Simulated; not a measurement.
# Molecular dynamics of H₇N₃Si

Input file:

```yaml
crystal:
  periodic: [false, false, false]
  atoms:
    - { symbol: Si, position_ang: [0.008529, -0.05227, -0.084594] }
    - { symbol: "N", position_ang: [0.156994, -0.246757, 1.65776] }
    - { symbol: H, position_ang: [-0.757259, -0.42012, 2.126823] }
    - { symbol: H, position_ang: [0.559698, 0.585123, 2.140838] }
    - { symbol: "N", position_ang: [1.623891, -0.214104, -0.747011] }
    - { symbol: H, position_ang: [2.338377, -0.356492, -0.002377] }
    - { symbol: H, position_ang: [1.916011, 0.635662, -1.274011] }
    - { symbol: "N", position_ang: [-0.638955, 1.451848, -0.727982] }
    - { symbol: H, position_ang: [-1.671274, 1.531772, -0.609778] }
    - { symbol: H, position_ang: [-0.245124, 2.30442, -0.274582] }
    - { symbol: H, position_ang: [-0.901485, -1.089582, -0.513986] }
basis:
  gaussian: { orbitals: STO-3G }
hamiltonian:
  xc: pbe0
  dispersion: d4
md:
  timestep: 0.5
  n_steps: 166
  ensemble: nve
  temperature: 400.0
  initial_velocities: maxwell_boltzmann
  seed: 740054
```

Command:

```bash
$ dft run input.yaml --threads 1 --pin off --max-ram 2048MiB --backend cpu --events-out ev --progress --plain --runs-dir out
```

It starts from a relaxed structure.

Output, in part (step lines, the closing report, with atoms numbered from 0):

```
md step     0: t =     0.00 fs  T =   400.0 K  F+E_penalty+E_count = -12303.70247146 eV  E_kin = 0.465336 eV  conserved = -12303.23713546 eV  (20 SCF iters)
[... lines left out ...]
Total energy: -12303.54955063 eV, -452.1471063404 hartree
Atom 0 at     0.010536    -0.030392    -0.102113 Å, force    -0.785373    -1.747295     0.696393 eV/Å
Atom 1 at     0.040324    -0.196904     1.718965 Å, force    -0.104010     2.140182    -2.031550 eV/Å
Atom 2 at    -0.103446    -1.149516     2.058891 Å, force     0.101020    -1.152447     0.082937 eV/Å
Atom 3 at     1.010343     0.083567     1.988485 Å, force     0.001047    -0.350513     0.397986 eV/Å
Atom 4 at     1.674077    -0.247033    -0.674039 Å, force     0.307785     0.370579    -0.077696 eV/Å
Atom 5 at     2.186140     0.676767    -0.625667 Å, force    -0.171808    -0.269678     0.158058 eV/Å
Atom 6 at     1.593317    -0.375023    -1.708913 Å, force     0.107195    -0.150771    -0.237222 eV/Å
Atom 7 at    -0.622370     1.483984    -0.728384 Å, force     0.220095     0.239922     0.488377 eV/Å
Atom 8 at    -1.671735     1.472771    -0.663749 Å, force     0.271105     0.300910     0.200580 eV/Å
Atom 9 at    -0.288194     2.242414    -0.078675 Å, force    -0.552226     0.181710    -0.293032 eV/Å
Atom 10 at    -0.850021    -1.051496    -0.748231 Å, force     0.605170     0.437400     0.615170 eV/Å
Dipole moment:    -0.037811     0.077644     0.034466 e Å
```

The steps, from the saved trajectory:

```json
{"time (fs)": "0", "T (K)": "400", "potential energy less start (eV)": "0.000", "conserved less start (meV/atom)": "0.00"}
{"time (fs)": "2.5", "T (K)": "257", "potential energy less start (eV)": "0.169", "conserved less start (meV/atom)": "0.31"}
{"time (fs)": "5", "T (K)": "232", "potential energy less start (eV)": "0.197", "conserved less start (meV/atom)": "0.13"}
{"time (fs)": "7.5", "T (K)": "157", "potential energy less start (eV)": "0.286", "conserved less start (meV/atom)": "0.25"}
{"time (fs)": "10", "T (K)": "174", "potential energy less start (eV)": "0.265", "conserved less start (meV/atom)": "0.18"}
{"time (fs)": "12.5", "T (K)": "187", "potential energy less start (eV)": "0.250", "conserved less start (meV/atom)": "0.14"}
{"time (fs)": "15", "T (K)": "177", "potential energy less start (eV)": "0.262", "conserved less start (meV/atom)": "0.28"}
{"time (fs)": "17.5", "T (K)": "285", "potential energy less start (eV)": "0.134", "conserved less start (meV/atom)": "0.07"}
{"time (fs)": "20", "T (K)": "199", "potential energy less start (eV)": "0.237", "conserved less start (meV/atom)": "0.27"}
{"time (fs)": "22.5", "T (K)": "192", "potential energy less start (eV)": "0.244", "conserved less start (meV/atom)": "0.13"}
{"time (fs)": "25", "T (K)": "144", "potential energy less start (eV)": "0.300", "conserved less start (meV/atom)": "0.25"}
{"time (fs)": "27.5", "T (K)": "174", "potential energy less start (eV)": "0.265", "conserved less start (meV/atom)": "0.16"}
{"time (fs)": "30", "T (K)": "160", "potential energy less start (eV)": "0.281", "conserved less start (meV/atom)": "0.19"}
{"time (fs)": "32.5", "T (K)": "157", "potential energy less start (eV)": "0.285", "conserved less start (meV/atom)": "0.22"}
{"time (fs)": "35", "T (K)": "214", "potential energy less start (eV)": "0.218", "conserved less start (meV/atom)": "0.16"}
{"time (fs)": "37.5", "T (K)": "237", "potential energy less start (eV)": "0.191", "conserved less start (meV/atom)": "0.17"}
{"time (fs)": "40", "T (K)": "199", "potential energy less start (eV)": "0.236", "conserved less start (meV/atom)": "0.19"}
{"time (fs)": "42.5", "T (K)": "188", "potential energy less start (eV)": "0.249", "conserved less start (meV/atom)": "0.21"}
{"time (fs)": "45", "T (K)": "207", "potential energy less start (eV)": "0.226", "conserved less start (meV/atom)": "0.18"}
{"time (fs)": "47.5", "T (K)": "183", "potential energy less start (eV)": "0.254", "conserved less start (meV/atom)": "0.20"}
{"time (fs)": "50", "T (K)": "184", "potential energy less start (eV)": "0.254", "conserved less start (meV/atom)": "0.19"}
{"time (fs)": "52.5", "T (K)": "229", "potential energy less start (eV)": "0.201", "conserved less start (meV/atom)": "0.20"}
{"time (fs)": "55", "T (K)": "313", "potential energy less start (eV)": "0.103", "conserved less start (meV/atom)": "0.13"}
{"time (fs)": "57.5", "T (K)": "269", "potential energy less start (eV)": "0.155", "conserved less start (meV/atom)": "0.23"}
{"time (fs)": "60", "T (K)": "280", "potential energy less start (eV)": "0.141", "conserved less start (meV/atom)": "0.16"}
{"time (fs)": "62.5", "T (K)": "276", "potential energy less start (eV)": "0.147", "conserved less start (meV/atom)": "0.20"}
{"time (fs)": "65", "T (K)": "254", "potential energy less start (eV)": "0.172", "conserved less start (meV/atom)": "0.13"}
{"time (fs)": "67.5", "T (K)": "174", "potential energy less start (eV)": "0.265", "conserved less start (meV/atom)": "0.25"}
{"time (fs)": "70", "T (K)": "220", "potential energy less start (eV)": "0.211", "conserved less start (meV/atom)": "0.16"}
{"time (fs)": "72.5", "T (K)": "261", "potential energy less start (eV)": "0.164", "conserved less start (meV/atom)": "0.19"}
{"time (fs)": "75", "T (K)": "254", "potential energy less start (eV)": "0.171", "conserved less start (meV/atom)": "0.17"}
{"time (fs)": "77.5", "T (K)": "231", "potential energy less start (eV)": "0.199", "conserved less start (meV/atom)": "0.19"}
{"time (fs)": "80", "T (K)": "255", "potential energy less start (eV)": "0.171", "conserved less start (meV/atom)": "0.20"}
{"time (fs)": "82.5", "T (K)": "268", "potential energy less start (eV)": "0.155", "conserved less start (meV/atom)": "0.13"}
```

The run went to its last step. The conserved energy stayed within 0.32 meV per atom of its start (net change 0.11 meV per atom), so the integration is sound. A run of 0.083 ps of so small a system gives no equilibrium averages. Limits of this set-up: minimal basis.

The same pairs are bonded in the first frame and the last. Pairs count as bonded within 1.25 times the sum of covalent radii (0.12 Å more for H–H).

Last frame:

```xyz
11
Properties=species:S:1:pos:R:3
Si 0.011 -0.030 -0.102
N 0.040 -0.197 1.719
H -0.103 -1.149 2.059
H 1.010 0.084 1.988
N 1.674 -0.247 -0.674
H 2.186 0.677 -0.626
H 1.593 -0.375 -1.709
N -0.622 1.484 -0.728
H -1.672 1.473 -0.664
H -0.288 2.242 -0.079
H -0.850 -1.052 -0.748
```

Time of the run: 5 min on 1 thread of Arm Neoverse V1, with other jobs on the host, peak memory 0.088 GiB.
